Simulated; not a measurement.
Pa35+, configuration [Kr] 4d10 4f10.

Method: Dirac Kohn-Sham, BLYP, spin-unpolarised, spherical densities, finite nucleus; open shells fill j = l - 1/2 first; Fermi nuclear charge, rms radius 5.6995 fm; computed with a radial shooting solver on a logarithmic mesh with Libxc functionals.

Energy parts (eV):
| part | energy |
|---|---|
| total | -725226.12 |
| kinetic | 884847.76 |
| electron-nucleus | -1798687.27 |
| Hartree | 200113.50 |
| exchange-correlation | -11500.12 |

Orbitals (lengths in bohr, moments of r in powers of bohr):
| orbital | occ. | eigenvalue (eV) | <r> | <r^4> | small-component weight |
|---|---|---|---|---|---|
| 1s1/2 | 2 | -113856.7 | 0.01388 | 2.080e-07 | 1.24e-01 |
| 2s1/2 | 2 | -22154.56 | 0.05748 | 0.00002834 | 2.92e-02 |
| 2p1/2 | 2 | -21422.26 | 0.04658 | 0.00001622 | 2.94e-02 |
| 2p3/2 | 4 | -17793.41 | 0.05667 | 0.00003010 | 2.49e-02 |
| 3s1/2 | 2 | -6447.127 | 0.1493 | 0.0009981 | 1.01e-02 |
| 3p1/2 | 2 | -6110.843 | 0.1402 | 0.0008457 | 1.00e-02 |
| 3p3/2 | 4 | -5272.550 | 0.1582 | 0.001321 | 8.73e-03 |
| 3d3/2 | 4 | -4732.185 | 0.1364 | 0.0008355 | 8.61e-03 |
| 3d5/2 | 6 | -4560.639 | 0.1418 | 0.0009497 | 8.28e-03 |
| 4s1/2 | 2 | -2443.273 | 0.3184 | 0.01856 | 3.82e-03 |
| 4p1/2 | 2 | -2291.036 | 0.3157 | 0.01859 | 3.73e-03 |
| 4p3/2 | 4 | -2059.013 | 0.3480 | 0.02697 | 3.26e-03 |
| 4d3/2 | 4 | -1814.603 | 0.3408 | 0.02665 | 3.08e-03 |
| 4d5/2 | 6 | -1769.982 | 0.3500 | 0.02941 | 2.97e-03 |
| 4f5/2 | 6 | -1454.847 | 0.3285 | 0.02539 | 2.67e-03 |
| 4f7/2 | 4 | -1442.415 | 0.3326 | 0.02650 | 2.62e-03 |

The highest occupied level is 4f7/2 at -1442.4 eV. Summed over all electrons, <r^2> = 4.103 bohr^2, which gives a Langevin (diamagnetic) susceptibility term of -3.25 x 10^-6 cm^3/mol. The electron density at the nucleus is 5.713e+06 e/bohr^3.

Cost: the run behind this needed 0.12 s of wall time on one thread (processor not recorded).
